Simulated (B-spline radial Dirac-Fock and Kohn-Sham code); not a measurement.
Neutral rutherfordium: differential elastic cross section for electrons at 217 eV

These are calculated numbers from a radial B-spline solver; the model is relativistic (Dirac) partial waves in the static field of the Dirac-Fock atom with Furness-McCarthy exchange, without polarisation or absorption potentials. Below a few hundred eV the neglected polarisation potential matters, most of all at small angles.

| θ (°) | dσ/dΩ (a₀²/sr) | Sherman function |
| --- | --- | --- |
| 0 | 115 | 0.000 |
| 10 | 30.3 | -0.003 |
| 20 | 1.36 | -0.173 |
| 30 | 1.84 | 0.001 |
| 40 | 1.02 | 0.214 |
| 50 | 0.307 | 0.541 |
| 60 | 0.333 | -0.118 |
| 70 | 0.412 | -0.447 |
| 80 | 0.639 | -0.263 |
| 90 | 0.918 | -0.052 |
| 100 | 0.663 | 0.077 |
| 110 | 0.128 | 0.456 |
| 120 | 0.198 | 0.007 |
| 130 | 0.684 | -0.072 |
| 140 | 0.568 | -0.096 |
| 150 | 0.0898 | -0.343 |
| 160 | 0.720 | -0.012 |
| 170 | 2.57 | 0.000 |
| 180 | 3.64 | 0.000 |

Q: What integrated cross sections go with this distribution?

A: The total elastic cross section is 15.9 a₀², the first transport cross section 7.18 a₀² and the second, weighted with (3/2) sin²θ, 7.09 a₀². The mean deflection is ⟨1 − cos θ⟩ = 0.453, and 21 % of the collisions scatter beyond 90°.

On this grid of angles the cross section has minima near 20°, 50°, 110°, 150°, from interference among the few low partial waves with large phase shifts.

Phase shifts modulo π (rad) for κ = −1 to −5: -0.589, -0.100, 0.366, 0.376, -0.423.
